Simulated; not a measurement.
Trend from Tl2+ to U2+: ionisation energy by Delta-SCF between NIST ground configurations, and size. Method: Dirac Kohn-Sham, PBE, spin-unpolarised, spherical densities, finite nucleus; open shells are shared between the two j in proportion to 2j + 1; Fermi nuclear charge, rms radius of each element as measured or else 0.836 A^(1/3) + 0.57 fm; computed with a radial shooting solver on a logarithmic mesh with Libxc functionals.

species       configuration  configuration of the ion  IE (eV)  NIST (eV)       kind  r at 0.001 e/bohr^3 (bohr)
Tl2+     [Xe] 4f14 5d10 6s1            [Xe] 4f14 5d10   30.127     29.852       exp.                        3.61
Pb2+                   [Hg]        [Xe] 4f14 5d10 6s1   32.392     31.937       exp.                        3.68
Bi2+               [Hg] 6p1                      [Hg]   23.565     25.571       exp.                        3.92
Po2+               [Hg] 6p2                  [Hg] 6p1   25.752         27  semi-emp.                        4.02
At2+               [Hg] 6p3                  [Hg] 6p2   27.897      26.58  semi-emp.                        4.04
Rn2+               [Hg] 6p4                  [Hg] 6p3   30.009         29  semi-emp.                        4.02
Fr2+               [Hg] 6p5                  [Hg] 6p4   32.098         34  semi-emp.                        3.98
Ra2+                   [Rn]                  [Hg] 6p5   34.175         31     theory                        3.93
Ac2+               [Rn] 7s1                      [Rn]   17.490      17.44  semi-emp.                        4.54
Th2+           [Rn] 5f1 6d1                  [Rn] 5f1   17.505      18.32  semi-emp.                        4.15
Pa2+           [Rn] 5f2 6d1                  [Rn] 5f2   17.851       18.6  semi-emp.                        4.11
U2+                [Rn] 5f4                  [Rn] 5f3   19.217       19.8       exp.                        3.86

Reference values: NIST Atomic Spectra Database (exp. = measured, semi-emp. = semi-empirical, theory = theoretical value adopted there). Spin polarisation and multiplet splitting are left out, so open shells lie too high by an amount that depends on their filling. Sharing an open shell by 2j + 1 raises it above the true ground level by a part of the spin-orbit splitting, which enters the differences from NIST.

Beside tabulated values, note that spin-unpolarised runs miss the spin-polarisation part of the exchange energy of open shells.

Timing: 24 timed runs behind this took 0.21 to 0.29 s of wall time each (median 0.24 s), on one thread (processor not recorded).
